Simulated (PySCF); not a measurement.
Isomers of C4H13PSi2, one conformer each; single-point electronic energies without zero-point terms and without any empirical dispersion term.

Level: PBE0/pcSseg-1 in PySCF, non-relativistic, each on one gas-phase PBE0-D3(BJ)/def2-SVP geometry that isn't relaxed in the solvent. The solvent is an IEF-PCM continuum (Bondi radii, 1.10 Å for H, scaled by 1.2). Specific hydrogen bonds and non-electrostatic terms are outside this model.

```csv
isomer,"relative energy, gas (kcal/mol)",dipole (D)
`[Si@@H]1(C)CCC[Si@H]1P`,0.0,1.48
`C1(CCC1)[SiH2]P[SiH3]`,30.4,1.35
```

Problem. How do the relative energies look in tetrahydrofuran (ε = 7.426)?

Solution. 
```csv
isomer,"relative energy, solvent (kcal/mol)",E(solvent) − E(gas) (kcal/mol),dipole in solvent (D)
`[Si@@H]1(C)CCC[Si@H]1P`,0.0,-1.8,1.89
`C1(CCC1)[SiH2]P[SiH3]`,30.7,-1.5,1.63
```

The order is unchanged. Conformers: `[CH3:1][Si@@H:2]1[CH2:3][CH2:4][CH2:5][Si@H:6]1[PH2:7]` with C5–Si6–P7–H -177° and -83°, C1–Si2–C3–C4 -91°, Si2–C3–C4–C5 -53°, C3–C4–C5–Si6 53°, C4–C5–Si6–P7 -145°; `[SiH3:1][PH:2][SiH2:3][CH:4]1[CH2:5][CH2:6][CH2:7]1` with Si1–P2–Si3–C4 -75°, P2–Si3–C4–C5 72°, Si3–C4–C5–C6 140°, C4–C5–C6–C7 -18°, C5–C6–C7–C4 18°, Si3–C4–C7–C6 -141°. `[Si@@H]1(C)CCC[Si@H]1P` gains most from the continuum, and it has the largest gas-phase dipole. The gains span 0.3 kcal/mol, the gas-phase energies 30.4 kcal/mol.

Timing: 4 timed runs behind this (PBE0/pcSseg-1 NMR shielding; inputs of 20 atoms) took 48 s to 2.3 min of wall time each, on one thread of Intel Xeon Platinum 8259CL or Intel Xeon at 2.5 GHz. The hosts were shared, so the times are rough.
